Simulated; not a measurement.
Task: The mean radii <r> (bohr) of the occupied orbitals of an atom or ion are listed with their occupations. Method: Dirac Kohn-Sham, PBE, spin-unpolarised, spherical densities, point nucleus; computed with a radial shooting solver on a logarithmic mesh with Libxc functionals.

| orbital | occ. | <r> |
|---|---|---|
| 1s1/2 | 2 | 0.01320 |
| 2s1/2 | 2 | 0.05462 |
| 2p1/2 | 2 | 0.04412 |
| 2p3/2 | 4 | 0.05464 |
| 3s1/2 | 2 | 0.1424 |
| 3p1/2 | 2 | 0.1336 |
| 3p3/2 | 4 | 0.1525 |
| 3d3/2 | 4 | 0.1313 |
| 3d5/2 | 6 | 0.1369 |
| 4s1/2 | 2 | 0.3089 |
| 4p1/2 | 2 | 0.3069 |
| 4p3/2 | 4 | 0.3440 |
| 4d3/2 | 4 | 0.3398 |
| 4d5/2 | 6 | 0.3508 |
| 4f5/2 | 6 | 0.3380 |
| 4f7/2 | 8 | 0.3433 |
| 5s1/2 | 2 | 0.6399 |
| 5p1/2 | 2 | 0.6643 |
| 5p3/2 | 4 | 0.7440 |
| 5d3/2 | 4 | 0.8291 |
| 5d5/2 | 6 | 0.8574 |
| 6s1/2 | 2 | 1.422 |
| 6p1/2 | 2 | 1.593 |
| 6p3/2 | 4 | 1.840 |
| 5f5/2 | 6 | 1.377 |

Name the element and its charge. Open shells, if any, fill j = l - 1/2 first.

Result: Z = 94, plutonium, charge +2: Pu2+ in [Rn] 5f6. The 1s radius gives Z: for a bare nucleus <r> = (2 gamma + 1)/(2Z) with gamma = sqrt(1 - (Z/c)^2), 0.01306 bohr for Z = 94, and screening makes it slightly larger (0.01320 here). The occupations add up to 92, and the charge is Z minus that.

Timing: the run behind this took 0.24 s on one thread (processor not recorded).
